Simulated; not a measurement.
Pa LXXX, configuration [Ne] 3s2. Method: Dirac Kohn-Sham, BLYP, spin-unpolarised, spherical densities, point nucleus; speed of light set to 274.072 atomic units (2 times the physical value, a model run); computed with a radial shooting solver on a logarithmic mesh with Libxc functionals. Some entries of the table are withheld. Estimate them.

orbital  occ.  eigenvalue (eV)  <r^2> (bohr^2)  r(max) (bohr)
1s1/2       2        -108767.6       0.0003447            (1)
2s1/2       2        -24963.43        0.005098        0.05692
2p1/2       2              (2)             (3)            (4)
2p3/2       4              (5)             (6)            (7)
3s1/2       2              (8)         0.02708            (9)

Answer. 
(1) 1s1/2 r(max) (bohr): 0.01041
(2) 2p1/2 eigenvalue (eV): -24475.98
(3) 2p1/2 <r^2> (bohr^2): 0.003686
(4) 2p1/2 r(max) (bohr): 0.04337
(5) 2p3/2 eigenvalue (eV): -23748.85
(6) 2p3/2 <r^2> (bohr^2): 0.003957
(7) 2p3/2 r(max) (bohr): 0.04529
(8) 3s1/2 eigenvalue (eV): -10529.36
(9) 3s1/2 r(max) (bohr): 0.1480

The calculation behind this took 0.07 s (wall time) on one thread (processor not recorded).
